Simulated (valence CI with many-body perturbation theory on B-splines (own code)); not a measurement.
**Rn⁶⁴⁺: input, log and results**

Computed by configuration interaction combined with many-body perturbation theory (CI+MBPT): four valence electrons over a frozen Dirac-Fock core [Ar], radial functions for each j: 9 s, 9 p, 10 d, 8 f, 5 g, 3 h, 1 i, with the one-electron correlation potential Σ1 (screened to all orders), the two-electron term Σ2, the three-electron term Σ3, Breit, model QED; selected single and double excitations, second order for the rest (own B-spline code, finite nucleus).

Command, and the settings that its task file holds:

```sh
python run_cv.py task.json out
```

```
atom Rn  Z=86  mass_number=222  rms_radius_fm=5.6915
core [Ar]
valence 3d4
avg = 1
basis = L
breit = 1
cap = 40000
capref = 1200
cscale = 1
de = 0.0
dress = 0
eps = 2e-08
h = 0.27
hh = 1
l2 = 3
lcore = 6
maxit = 60
n2 = 5
natural = 1
nlev = 60
nno = [6, 6, 7, 6, 4, 3, 1]
nroot = 26
nsp = [3, 3, 3, 2, 1, 0, 0]
pt2 = 1
qed = 1
rpa = 1
s1 = 1
s2 = 1
s3 = 1
screen = 1
tol = 2e-05
```

Q: Roughly how long does this run take on one core of Arm Neoverse V1, and how much memory?

A: 88 s on 1 thread of Arm Neoverse V1, with other jobs on the host, peak memory 1 GiB.

Log. The first blocks belong to the next ion, which gives the ionisation energy. Fields: 2J, parity (1 odd), roots, reference size, generating configurations, candidates as configurations/state functions, variational space P, stored matrix elements, Davidson steps; e2 is the range of second-order energies in hartree. The first line gives the box (bohr), its intervals, the orbitals and the steps of their self-consistent field. Window is the range of levels sought, series limit the energy at which the first omitted orbital would enter, core excitation an estimate of the first excitation out of the core, left out the lowest levels not solved, and shifts from estimates the range by which levels moved from their first estimate, all in cm⁻¹.

```
rmax 1.8 intervals 55 orbitals 81 references ['3d4', '3d3 4s', '3d3 4p'] scf 3 t 1.0
2J=3 par=0 roots 2 ref 41 generators 3 cand 3047/7521 P 1477/3738 nnz 3.9e+06 it 4
2J=3 par=0 roots 2 ref 41 generators 3 cand 1592/3824 P 1925/4948 nnz 6.6e+06 it 4
   second order: generators 4 cand 1144/2614 e2 -0.00001 -0.00001
reference levels 704, estimated 19, window 2383901 1/cm; series limit 45107434, core excitation 2979877
2J=0 par=0 roots 3 ref 19 generators 4 cand 3137/5611 P 2782/5303 nnz 5.5e+06 it 4
2J=0 par=0 roots 3 ref 19 generators 4 cand 1605/2827 P 3439/6542 nnz 8.5e+06 it 4
   second order: generators 6 cand 5452/13785 e2 -0.00002 -0.00000
2J=2 par=0 roots 2 ref 43 generators 3 cand 4221/19662 P 1596/8000 nnz 1.7e+07 it 4
2J=2 par=0 roots 2 ref 43 generators 3 cand 3124/14203 P 2954/14968 nnz 5.1e+07 it 4
   second order: generators 3 cand 1766/7235 e2 -0.00004 -0.00001
2J=8 par=0 roots 4 ref 48 generators 4 cand 4534/35072 P 1018/7997 nnz 1.7e+07 it 4
2J=8 par=0 roots 4 ref 48 generators 4 cand 3833/29622 P 2995/23391 nnz 1.2e+08 it 5
   second order: generators 4 cand 1856/14228 e2 -0.00007 -0.00005
2J=4 par=0 roots 4 ref 61 generators 3 cand 4568/30371 P 1142/7999 nnz 1.6e+07 it 4
2J=4 par=0 roots 4 ref 61 generators 4 cand 3757/24930 P 3350/23348 nnz 1.2e+08 it 5
   second order: generators 4 cand 1549/9581 e2 -0.00003 -0.00002
2J=6 par=0 roots 3 ref 57 generators 3 cand 4584/35098 P 1000/7994 nnz 1.7e+07 it 4
2J=6 par=0 roots 3 ref 57 generators 3 cand 3903/29661 P 2848/22890 nnz 1.2e+08 it 5
   second order: generators 3 cand 2055/14765 e2 -0.00007 -0.00004
2J=10 par=0 roots 1 ref 29 generators 1 cand 4293/30426 P 945/7988 nnz 2e+07 it 4
2J=10 par=0 roots 1 ref 29 generators 2 cand 3680/24967 P 2332/18452 nnz 8.6e+07 it 5
   second order: generators 2 cand 2293/14503 e2 -0.00006 -0.00006
2J=12 par=0 roots 1 ref 15 generators 2 cand 3792/23877 P 1246/7987 nnz 2e+07 it 4
2J=12 par=0 roots 1 ref 15 generators 2 cand 2987/18405 P 2505/15761 nnz 6.4e+07 it 4
   second order: generators 2 cand 1728/10631 e2 -0.00004 -0.00004
left out: unestimated 3507520, estimated 2803401, shifts from estimates -167 to 22
operators 1.6
```

The Davidson iterations converged.

The last digits are not significant, and no measured levels were compared; by estimate large intervals hold to a few tenths of a per cent, small ones and those within an open d or f shell to about a per cent. The list stops below the first excitations out of the core. Only levels of the ground parity were solved; by the run's estimate the other parity begins above the list, which can be wrong where configurations are misplaced.

* Valence energy: -1108.35 hartree
* Ionisation energy: 7284.3 eV (NIST: 7283 ± 24 eV (theoretical))
* Reference configurations for the orbitals: 3d4, 3d3 4s, 3d3 4p
* Radial orbitals: 81
* Box radius: 1.763 bohr
* Largest variational space: 23391
* Lowest levels: (3d3/2^4) J=0 0, (3d3/2^3 3d5/2) J=1 1109700, (3d3/2^3 3d5/2) J=4 1218500, (3d3/2^3 3d5/2) J=2 1264300, (3d3/2^3 3d5/2) J=3 1293800, (3d3/2^2 3d5/2^2) J=2 2298600, (3d3/2^2 3d5/2^2) J=0 2303700, (3d3/2^2 3d5/2^2) J=4 2326300, (3d3/2^2 3d5/2^2) J=3 2349700, (3d3/2^2 3d5/2^2) J=5 2374800 cm⁻¹

Levels are named by their leading jj configuration (3d3/2^4 stands for four electrons in 3d with j = 3/2), which in mixed levels can hold well under half, so a name can repeat and another be missing.
